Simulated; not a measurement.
All-electron atom: neutral nobelium in [Rn] 5f14 7s2. Method: non-relativistic Kohn-Sham, exchange-only PBE, spin-polarised, spherical densities, point nucleus; relativity is left out, which matters for an element this heavy; computed with a radial shooting solver on a logarithmic mesh with Libxc functionals.

Unscreened Slater integrals over Kohn-Sham orbitals (hartree). They are taken over the spin-up orbitals.

F0(7s,7s): 0.19343
F0(7s,5f): 0.25315
G3(7s,5f): 0.0068997
F0(7s,6p): 0.24497
G1(7s,6p): 0.014165
F0(7s,6s): 0.24739
G0(7s,6s): 0.0078197
F0(5f,5f): 0.93750
F2(5f,5f): 0.46537
F4(5f,5f): 0.30465
F6(5f,5f): 0.22413
F0(5f,6p): 0.63131
F2(5f,6p): 0.23991
G2(5f,6p): 0.12495
G4(5f,6p): 0.095551
F0(5f,6s): 0.69698
G3(5f,6s): 0.14267
F0(6p,6p): 0.53097
F2(6p,6p): 0.28885
F0(6p,6s): 0.56368
G1(6p,6s): 0.38608
F0(6s,6s): 0.60464

Time and hardware: the calculation behind this took 0.51 s (wall time) on one thread (processor not recorded).
